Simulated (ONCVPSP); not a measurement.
Scattering properties, ONCV potential for Br (Z = 35)

```json
{
  "Element": "Br",
  "Generator": "ONCVPSP 4.0.1",
  "Type": "optimised norm-conserving Vanderbilt (ONCV)",
  "Functional": "PBE",
  "Relativity": "fully relativistic",
  "Frozen core": "[Ne]",
  "Valence charge": "25",
  "Reference configuration": "3s2 3p6 3d10 4s2 4p4 (charge +1)",
  "Partial waves": "3s+4s: rc 0.80 bohr, ncon 5, nbas 9, qcut 15 1/bohr, 2 projectors; 3p+4p: rc 1.00 bohr, ncon 4, nbas 9, qcut 17.1 1/bohr, 2 projectors; 3d: rc 1.10 bohr, ncon 4, nbas 9, qcut 14.9 1/bohr, 2 projectors, debl 3.8 Ha",
  "Local potential": "polynomial inside 0.75 bohr (lpopt 5, dvloc0 4 Ha)",
  "Core correction": "Teter function, fcfact 2, rcfact 1.1"
}
```

Open shells are filled in proportion to 2j + 1.

The phase is arctan(r·R′/R) of the radial function R(r), unwrapped; energies in Ha, scanned from -11 to 5 Ha. A pole is an energy at which the radial function vanishes at the test radius. The pseudo phase is shifted by a multiple of π to meet the all-electron one at the reference energy, and phase errors are pseudo minus all-electron; the curves can meet again beyond the range given. Levels narrower than the energy grid can be missing from the lists of poles.

Q: For each channel, where are the poles, and over which energies does the pseudopotential scatter like the atom?

A:

| channel | radius (bohr) | reference energy (Ha) | poles, all-electron | poles, pseudo | unbroken range about the reference energy with phases within 0.05 rad | phase error 1 Ha above the reference energy (rad) |
| --- | --- | --- | --- | --- | --- | --- |
| s | 0.81 | -1.12 | -6.24 | -6.24 | the whole range | +0.000 |
| p3/2 | 1.01 | -0.64 | -5.84 | -5.84 | the whole range | +0.000 |
| p1/2 | 1.01 | -0.66 | -6.16 | -6.16 | the whole range | +0.000 |
| d5/2 | 1.11 | -2.85 | -2.25 | -2.25 | the whole range | +0.000 |
| d3/2 | 1.11 | -2.89 | -2.30 | -2.30 | the whole range | +0.000 |

Phases in the s channel:

```csv
E (Ha),all-electron,pseudo
-10.96,-0.717,-0.717
-10.08,-1.067,-1.067
-9.20,-1.272,-1.272
-8.32,-1.399,-1.399
-7.44,-1.486,-1.486
-6.56,-1.551,-1.551
-5.68,-1.602,-1.602
-4.80,-1.646,-1.646
-3.92,-1.685,-1.685
-3.04,-1.721,-1.721
-2.16,-1.757,-1.757
-1.28,-1.794,-1.794
-0.40,-1.834,-1.834
0.48,-1.878,-1.878
1.36,-1.929,-1.929
2.24,-1.990,-1.990
3.12,-2.066,-2.066
4.00,-2.165,-2.165
4.88,-2.298,-2.298
```

Timing: the ONCVPSP run behind this needed 8.4 s of wall time on one thread (processor not recorded).
